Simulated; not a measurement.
Values are calculated unless marked as measured or tabulated.
Ca IV, 17 electrons, occupied as [He] 2s2 2p5.5 3s2 3p5 4s0.5 (fractional occupations, a model configuration). Code: a radial shooting solver on a logarithmic mesh with Libxc functionals. Model: scalar-relativistic Kohn-Sham, BLYP, spin-polarised, spherical densities, point nucleus; open shells are filled with parallel spins first.

Unscreened Slater integrals over Kohn-Sham orbitals (eV). They are taken over the spin-up orbitals. Empty in this configuration: 3d.

integral     value
F0(4s,4s)   8.8934
F0(4s,3p)   11.145
G1(4s,3p)  0.97243
F0(4s,3s)   11.229
G0(4s,3s)  0.69697
F0(4s,2p)   12.375
G1(4s,2p)  0.40330
F0(4s,3d)   10.919
G2(4s,3d)   1.4744
F0(3p,3p)   21.233
F2(3p,3p)   10.737
F0(3p,3s)   21.815
G1(3p,3s)   14.552
F0(3p,2p)   28.746
F2(3p,2p)   5.6645
G0(3p,2p)   2.2547
G2(3p,2p)   2.3320
F0(3p,3d)   19.839
F2(3p,3d)   9.6424
G1(3p,3d)   11.975
G3(3p,3d)   7.3294
F0(3s,3s)   22.458
F0(3s,2p)   29.780
G1(3s,2p)   2.4697
F0(3s,3d)   20.356
G2(3s,3d)   9.2133
F0(2p,2p)   77.081
F2(2p,2p)   36.099
F0(2p,3d)   25.500
F2(2p,3d)   4.6609
G1(2p,3d)   3.2951
G3(2p,3d)   1.8649
F0(3d,3d)   18.733
F2(3d,3d)   8.9982
F4(3d,3d)   5.6687

Derived for the open shells (J is the average intra-shell exchange parameter used in DFT+U). 2p: J = F2/5 = 7.220 eV. 3p: J = F2/5 = 2.147 eV.

Cost: the calculation behind this took 0.08 s of wall time on one thread (processor not recorded).
